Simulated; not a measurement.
Reactions of `C[SiH2][NH][SnH3]`.

Isolated molecules relaxed with PBE0-D4/def2-TZVP; ΔE leaves out vibrations. CCSD(T)/CBS adds triple-zeta CCSD(T) − MP2 to the extrapolated MP2 energy (def2 sets, frozen cores). DFT in def2-TZVPP. Elements past krypton have def2 core potentials. For Br, Ge, Se, Sn outer-core shells are correlated without core-valence functions, which leaves a few kJ/mol of doubt a bond. Scalar relativity is left out up to krypton. Each species was taken in one conformer, which may not be the lowest. Close contacts that the SMILES don't draw, and that count in the energies: Sn···O 2.65 Å in `CC(=O)[O][SnH3]`.

```tsv
reaction	ωB97X-V (kJ/mol)	MP2/CBS(def2) (kJ/mol)	CCSD(T)/CBS(def2) (kJ/mol)
`C[SiH2][NH][SnH3]` + `C[CH2][GeH2][CH3]` → `C[SiH2][GeH2][CH3]` + `CC[NH][SnH3]`	100	115	106
`C[SiH2][NH][SnH3]` + `CCS` → `CC[S][SnH3]` + `C[SiH2]N`	-49	-54	-50
`C[SiH2][NH][SnH3]` + `C[CH2][AlH][AlH2]` → `C[SiH2][AlH][AlH2]` + `CC[NH][SnH3]`	115	133	120
`C[SiH2][NH][SnH3]` + `CCCBr` → `C[SiH2]CBr` + `CC[NH][SnH3]`	105	113	109
`C[SiH2][NH][SnH3]` + `BOC` → `BOC[SiH2]C` + `[NH2][SnH3]`	76	84	80
`C[SiH2][NH][SnH3]` + `CC(=O)O` → `CC(=O)[O][SnH3]` + `C[SiH2]N`	-42	-39	-41
`C[SiH2][NH][SnH3]` + `CC(C)[SiH3]` → `C[CH](C)[SnH3]` + `C[SiH2]N[SiH3]`	-32	-38	-35
`C[SiH2][NH][SnH3]` + `CCO` → `C[CH](O)[SnH3]` + `C[SiH2]N`	42	42	42
`C[SiH2][NH][SnH3]` + H₂Se → `[SeH][SnH3]` + `C[SiH2]N`	-71	-74	-71
`C[SiH2][NH][SnH3]` + `F[SiH](F)F` → `C[SiH2][Si](F)(F)F` + `[NH2][SnH3]`	65	85	75
```

Largest T1 diagnostic: 0.016, for `CC(=O)[O][SnH3]`.

Wall-clock times of runs on species here (3 to 14 atoms): PBE0-D4/def2-TZVPP single point (25 runs), 0.56 to 5.5 s each on 2 to 4 threads, plus one NVIDIA H100 GPU for one of the runs; PBE0-D4/def2-TZVP vibrational analysis (20 runs), 4.5 s to 4.8 min each on 2 to 4 threads. They ran on various AMD EPYC, Arm Neoverse and Intel Xeon processors (where recorded). Some hosts and some GPUs were shared, and the program was a development build.
